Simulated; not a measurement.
Species: neutral radium. Configuration: [Rn] 5f1 6d0.5 7s0.5 (fractional occupations, a model configuration). All-electron calculation, scalar-relativistic Kohn-Sham, r2SCAN, spin-unpolarised, spherical densities, finite nucleus; meta-GGA in the generalised Kohn-Sham scheme; Fermi nuclear charge, rms radius 5.7211 fm. Program: a radial shooting solver on a logarithmic mesh with Libxc functionals.

Normalised radial functions P(r) = r R(r), r in bohr:

```
   r/bohr * 6s (the largest magnitude, 0.892, reaches the edge; | marks zero)
 0.002439                             |  *
 0.003496                             |  *
 0.005051                             |  *
 0.007239                             |  *
  0.01046                             | *
  0.01499                             |*
  0.02166                           * |
  0.03105                        *    |
  0.04486                        *    |
   0.0643                            *|
  0.09216                             |    *
   0.1332                             |     *
   0.1909                          *  |
   0.2758                   *         |
   0.3953                             |*
   0.5711                             |              *
   0.8186                             |  *
    1.183       *                     |
    1.695  *                          |
    2.449               *             |
    3.511                         *   |
    5.072                             *
     7.27                             *
    10.42                             *
    15.06                             *
    21.58                             *
    31.18                             *
    44.69                             *
```

6s: eigenvalue -39.054 eV, 5 radial nodes at r = 0.0166, 0.0678, 0.174, 0.387, 0.859 bohr, <r> = 1.69 bohr, 90 % of the charge inside 2.41 bohr.

Cost: the run behind this took 0.22 s of wall time on one thread (processor not recorded).
